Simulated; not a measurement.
Program: an electronic-structure code.

The input (input.yaml):

```yaml
crystal:
  periodic: [false, false, false]
  atoms:
    - { symbol: Ge, position_ang: [-0.370059, 0.520176, -0.104759] }
    - { symbol: O, position_ang: [-0.782619, 0.686444, 1.586834] }
    - { symbol: H, position_ang: [-0.250931, 0.120286, 2.167535] }
    - { symbol: F, position_ang: [1.283549, 0.969979, -0.357474] }
    - { symbol: H, position_ang: [-1.311921, 1.318587, -0.991612] }
    - { symbol: F, position_ang: [-0.386179, -1.166078, -0.532437] }
    - { symbol: Si, position_ang: [1.574512, -2.671781, 1.361549] }
    - { symbol: H, position_ang: [0.57161, -3.661131, 0.887905] }
    - { symbol: H, position_ang: [2.32146, -2.068332, 0.227587] }
    - { symbol: H, position_ang: [2.527359, -3.330751, 2.300079] }
    - { symbol: H, position_ang: [0.878519, -1.585897, 2.119192] }
basis:
  gaussian: { orbitals: def2-SVP }
hamiltonian:
  xc: b3lyp
  dispersion: d4
neb:
  order_check: false
  images: 6
  f_tol: 0.05
  max_iterations: 8
  climbing: false
  final_atoms:
    - { symbol: Ge, position_ang: [-0.370059, 0.520176, -0.104759] }
    - { symbol: O, position_ang: [-0.782619, 0.686444, 1.586834] }
    - { symbol: H, position_ang: [-0.250931, 0.120286, 2.167535] }
    - { symbol: F, position_ang: [1.283549, 0.969979, -0.357474] }
    - { symbol: H, position_ang: [-1.311921, 1.318587, -0.991612] }
    - { symbol: F, position_ang: [-0.386179, -1.166078, -0.532437] }
    - { symbol: Si, position_ang: [1.574512, -2.671781, 1.361549] }
    - { symbol: H, position_ang: [0.57161, -3.661131, 0.887905] }
    - { symbol: H, position_ang: [2.32146, -2.068332, 0.227587] }
    - { symbol: H, position_ang: [2.527359, -3.330751, 2.300079] }
    - { symbol: H, position_ang: [0.878519, -1.585897, 2.119192] }
  initial_path: idpp
```

Launched with:

```bash
$ dft run input.yaml --threads 4 --pin off --max-ram 5120MiB --backend cpu --events-out ev --progress --plain --runs-dir out
```

Task: What happens when this is run?

Result: The input was rejected before any iteration.

```
Error: invalid value for `neb.final_atoms`: is identical to crystal.atoms — the two endpoints must differ for a path to exist
```

The B3LYP-D4/def2-SVP path search behind this (11 atoms in its input) lasted 0.03 s of wall time on 4 threads of Arm Neoverse V2. The host was shared, and the program was a development build.
